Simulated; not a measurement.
Results of a calculation; reference values are marked as such.
Mean orbital radii <r> (bohr) of the uranium ion U3+, [Rn] 5f3, at several levels of relativity; Dirac values are averaged over j with weights 2j + 1. Spin-unpolarised spherical Kohn-Sham, BLYP, point nucleus unless stated (finite: rms radius 5.8571 fm), a radial shooting solver on a logarithmic mesh with Libxc functionals. A level marked "c x" has the speed of light scaled by that factor and shares open shells by 2j + 1; other Dirac levels either fill j = l - 1/2 first or share by 2j + 1.

shell       non-rel.  Dirac, low j first  Dirac, 2j+1 shares, finite nucleus  Dirac, c x 0.85  change of magnitude, last against first (%)
4s            0.3658              0.3199                              0.3201           0.2981                                       -18.51
4p            0.3652              0.3427                              0.3427           0.3329                                        -8.84
4d            0.3615              0.3583                              0.3582           0.3576                                        -1.07
4f            0.3487              0.3552                              0.3552           0.3587                                        +2.87
5s            0.7564              0.6675                              0.6680           0.6248                                       -17.39
5p            0.7891              0.7478                              0.7476           0.7298                                        -7.52
5d            0.8794              0.8856                              0.8851           0.8905                                        +1.26
6s             1.671               1.469                               1.469            1.368                                       -18.15
6p             1.861               1.780                               1.778            1.741                                        -6.43
5f             1.281               1.429                               1.424            1.509                                       +17.81
6d (empty)     2.499               2.589                               2.585            2.624                                        +5.02
7s (empty)     3.639               3.300                               3.300            3.113                                       -14.47

Timing: 4 timed runs behind this needed 0.15 to 0.3 s of wall time each, on one thread (processor not recorded).
